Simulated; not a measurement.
Species: CH₆Si₃, SMILES `[SiH2]=C1[SiH2][SiH2]1` (charge 0, multiplicity 1).

**Question.** Give a relaxed geometry from PBE0-D3(BJ)/def2-TZVP.

**Answer.** the end point of this relaxation (outside a Z-matrix the atoms follow the SMILES, hydrogens last).
Z-matrix (Å, degrees):
```
C
Si 1 1.6879
H 2 1.4829 1 123.82
H 2 1.4831 3 112.24 1 179.99
Si 1 1.8574 2 142.57 3 2.07
H 5 1.4851 1 117.25 2 65.24
H 5 1.4851 6 111.17 1 138.64
Si 1 1.8575 2 143.02 3 178.07
H 8 1.4854 1 117.23 2 -65.12
H 8 1.4854 9 111.15 1 -138.50
```
